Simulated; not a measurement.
Geometry optimisation, RKS B3LYP/STO-3G.

Input:

```yaml
crystal:
  periodic: [false, false, false]
  atoms:
    - { symbol: C, position_ang: [-2.1714, 0.2194, 1.727] }
    - { symbol: "N", position_ang: [-1.0929, -0.2479, 1.3659] }
    - { symbol: Si, position_ang: [-0.8789, -0.4707, -0.3538] }
    - { symbol: O, position_ang: [-1.451, -1.9484, -0.6139] }
    - { symbol: Si, position_ang: [1.3986, -0.4211, -0.9595] }
    - { symbol: C, position_ang: [2.1176, 1.2256, -0.4322] }
    - { symbol: H, position_ang: [-3.0034, 0.5591, 1.0249] }
    - { symbol: H, position_ang: [-2.3859, 0.4478, 2.7793] }
    - { symbol: H, position_ang: [-1.6211, 0.5781, -1.0199] }
    - { symbol: H, position_ang: [-1.3851, -2.5855, 0.1404] }
    - { symbol: H, position_ang: [1.5361, -0.5825, -2.3938] }
    - { symbol: H, position_ang: [2.1639, -1.5185, -0.2729] }
    - { symbol: H, position_ang: [3.1271, 1.2959, -0.7195] }
    - { symbol: H, position_ang: [2.0215, 1.3675, 0.6691] }
    - { symbol: H, position_ang: [1.6031, 2.0306, -0.9118] }
basis:
  gaussian: { orbitals: STO-3G }
hamiltonian:
  xc: b3lyp
relax:
  f_tol: 0.02
  max_steps: 50
```

Run as:

```bash
$ dft run input.yaml --threads 1 --pin off --max-ram 2048MiB --backend cpu --events-out ev --progress --plain --runs-dir out
```

**Question.** Where does it end, and by what steps?

**Answer.** The run converged. The force dipped under the threshold on the way, but the program's further checks kept it going. Limits of this set-up: minimal basis. After 19 steps the energy has fallen by 0.982 eV; H7 moved furthest, 1.05 Å.

```json
{"step": "0", "energy less start (eV)": "0.0000", "largest force component (eV/Å)": "5.376", "accepted": "yes"}
{"step": "1", "energy less start (eV)": "-0.5124", "largest force component (eV/Å)": "2.084", "accepted": "yes"}
{"step": "2", "energy less start (eV)": "-0.7710", "largest force component (eV/Å)": "1.774", "accepted": "yes"}
{"step": "3", "energy less start (eV)": "-0.8830", "largest force component (eV/Å)": "1.093", "accepted": "yes"}
{"step": "4", "energy less start (eV)": "-0.9294", "largest force component (eV/Å)": "0.953", "accepted": "yes"}
{"step": "5", "energy less start (eV)": "-0.9562", "largest force component (eV/Å)": "0.348", "accepted": "yes"}
{"step": "6", "energy less start (eV)": "-0.9662", "largest force component (eV/Å)": "0.206", "accepted": "yes"}
{"step": "7", "energy less start (eV)": "-0.9691", "largest force component (eV/Å)": "0.143", "accepted": "yes"}
{"step": "8", "energy less start (eV)": "-0.9722", "largest force component (eV/Å)": "0.218", "accepted": "yes"}
{"step": "9", "energy less start (eV)": "-0.9676", "largest force component (eV/Å)": "0.357", "accepted": "no"}
{"step": "10", "energy less start (eV)": "-0.9764", "largest force component (eV/Å)": "0.067", "accepted": "yes"}
{"step": "11", "energy less start (eV)": "-0.9784", "largest force component (eV/Å)": "0.078", "accepted": "yes"}
{"step": "12", "energy less start (eV)": "-0.9791", "largest force component (eV/Å)": "0.331", "accepted": "yes"}
{"step": "13", "energy less start (eV)": "-0.9808", "largest force component (eV/Å)": "0.063", "accepted": "yes"}
{"step": "14", "energy less start (eV)": "-0.9816", "largest force component (eV/Å)": "0.030", "accepted": "yes"}
{"step": "15", "energy less start (eV)": "-0.9818", "largest force component (eV/Å)": "0.037", "accepted": "yes"}
{"step": "16", "energy less start (eV)": "-0.9818", "largest force component (eV/Å)": "0.094", "accepted": "no"}
{"step": "17", "energy less start (eV)": "-0.9821", "largest force component (eV/Å)": "0.030", "accepted": "yes"}
{"step": "18", "energy less start (eV)": "-0.9821", "largest force component (eV/Å)": "0.018", "accepted": "yes"}
{"step": "19", "energy less start (eV)": "-0.9822", "largest force component (eV/Å)": "0.013", "accepted": "yes"}
```

```xyz
15
Properties=species:S:1:pos:R:3
C -1.854 0.542 1.721
N -1.193 -0.516 1.354
Si -0.953 -0.735 -0.450
O -1.574 -2.283 -0.853
Si 1.267 -0.428 -0.881
C 1.877 1.247 -0.274
H -2.290 1.323 1.055
H -2.028 0.733 2.800
H -1.790 0.186 -1.201
H -1.060 -2.928 -0.247
H 1.501 -0.521 -2.306
H 2.048 -1.471 -0.251
H 2.949 1.369 -0.477
H 1.729 1.360 0.808
H 1.351 2.072 -0.770
```

Run time: 39 s on 1 thread of AMD EPYC 9R45 96-Core Processor (Zen 5), with other jobs on the host, peak memory 0.17 GiB.
